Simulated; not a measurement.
The protactinium ion Pa2+ inside a hard spherical wall (all orbitals vanish at R), configuration held at [Rn] 5f2 6d1 and not refilled when levels cross. Method: scalar-relativistic Kohn-Sham, LDA (Slater exchange, Perdew-Wang correlation), spin-polarised, spherical densities, point nucleus; open shells are filled with parallel spins first (spin-orbit coupling, left out, can overturn this in heavy ions); computed with a radial shooting solver on a logarithmic mesh with Libxc functionals. Eigenvalues in eV for spin up, with the zero of energy where the potential of the charges vanishes at infinity; a dash marks a level that is unbound or too diffuse for the functional's potential to be trusted. A positive occupied level is held by the wall or, in an anion where self-interaction has pushed it up, behind a barrier. The pressure on the wall is -dE/dV.

R (bohr)	E (hartree)	kinetic (hartree)	e(6s)	e(6p)	e(5f)	e(7s, empty)	e(6d)	e(7p, empty)	pressure (GPa)
free	-27191.5957	31866.401	-59.382	-35.902	-15.813	-15.195	-14.628	-10.241	0
20	-27191.5957	31866.401	-59.382	-35.902	-15.813	-15.195	-14.628	-10.241	< 0.0001
15	-27191.5957	31866.401	-59.382	-35.902	-15.813	-15.195	-14.628	-10.241	< 0.0001
6	-27191.5869	31866.469	-59.111	-35.658	-15.536	-14.342	-14.237	-7.827	0.885
5	-27191.5533	31866.688	-58.531	-35.132	-14.906	-12.099	-13.216	-3.477	6.44
4	-27191.3557	31867.917	-56.539	-33.156	-12.600	-3.861	-9.388	9.611	65.2
3.5	-27190.9646	31870.178	-53.911	-30.230	-9.464	7.175	-4.150	25.136	241
3	-27189.8135	31876.187	-48.343	-23.388	-2.927	30.550	7.212	55.459	994
2.5	-27186.1632	31892.990	-35.159	-6.078	11.106	83.024	33.768	119.09	4710
2	-27173.1131	31946.284	3.017	44.226	44.237	212.68	103.38	268.16	28100
1.5	-27115.4838	32151.678	148.91	224.04	140.77	592.69	319.63	685.53	245000

Cost: 11 timed runs behind this needed 0.25 to 0.3 s of wall time each (median 0.28 s), on one thread (processor not recorded).
